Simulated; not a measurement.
Reactions of CH₅AlClFOSi (`O[Si](F)([AlH2])CCl`).

Isolated molecules relaxed with PBE0-D4/def2-TZVP; ΔE leaves out vibrations. CCSD(T)/CBS is the MP2 limit (def2-TZVPP, def2-QZVPP) plus CCSD(T) − MP2 in def2-TZVPP, frozen cores. This one scheme is used for every species. Double bonds are as drawn, so ΔE can hold a change between cis and trans. DFT in def2-TZVPP. def2 core potentials past Kr. For Br, Te outer-core shells are correlated without core-valence functions, which leaves a few kJ/mol of doubt a bond. Scalar relativity is left out up to krypton. One conformer a species, not always the lowest. Close contacts that the SMILES don't draw, and that count in the energies: Cl···Al 2.57 Å in `O[Si](F)([AlH2])CCl`; Al···F 1.96 Å in `F[CH](F)[AlH2]`.

```tsv
reaction	ωB97M-V (eV)	r2SCAN-D4 (eV)	PBE-D4 (eV)	CCSD(T)/CBS(def2) (eV)
`O[Si](F)([AlH2])CCl` + HBr → `ClCBr` + `O[SiH](F)[AlH2]`	1.00	0.99	0.94	0.94
`O[Si](F)([AlH2])CCl` + H₂O → `[OH][AlH2]` + `O[SiH](F)CCl`	-1.43	-1.40	-1.16	-1.39
`O[Si](F)([AlH2])CCl` + `F/C=C\S` → `F/C=C/[S][AlH2]` + `O[SiH](F)CCl`	-1.08	-1.07	-0.89	-1.05
`O[Si](F)([AlH2])CCl` + `C[CH2][AlH2]` → `C[CH2][AlH][AlH2]` + `O[SiH](F)CCl`	0.13	0.06	0.09	0.02
`O[Si](F)([AlH2])CCl` + `CC(N)=S` → `CC(=S)[NH][AlH2]` + `O[SiH](F)CCl`	-0.88	-0.84	-0.66	-0.93
`O[Si](F)([AlH2])CCl` + `[OH][AlH2]` → `[AlH2][O][AlH2]` + `O[SiH](F)CCl`	-1.64	-1.61	-1.34	-1.64
`O[Si](F)([AlH2])CCl` + `FC(F)F` → `F[CH](F)[AlH2]` + `O[Si](F)(F)CCl`	-1.46	-1.44	-1.19	-1.51
`O[Si](F)([AlH2])CCl` + `N[SiH2]F` → `F[SiH2][NH][AlH2]` + `O[SiH](F)CCl`	-1.04	-1.01	-0.80	-1.06
`O[Si](F)([AlH2])CCl` + `[SiH3][TeH]` → `[SiH3][Te]CCl` + `O[SiH](F)[AlH2]`	0.84	0.83	0.77	0.70
```

Largest T1 diagnostic: 0.017, for `CC(=S)[NH][AlH2]`.

Wall times of runs on species here (2 to 12 atoms): PBE-D4/def2-TZVPP single point (21 runs), 0.25 to 4.7 s each; B97M-V/def2-TZVPP single point (19 runs), 0.55 to 17 s each; CCSD(T)/def2-QZVPP single point (4 runs), 1.4 to 44 s each; PBE0-D4/def2-TZVP vibrational analysis (19 runs), 0.8 s to 4.8 min each. They ran on 2 to 4 threads of various AMD EPYC and Arm Neoverse processors (where recorded). Some hosts were shared, so the times are rough. The program was a development build.
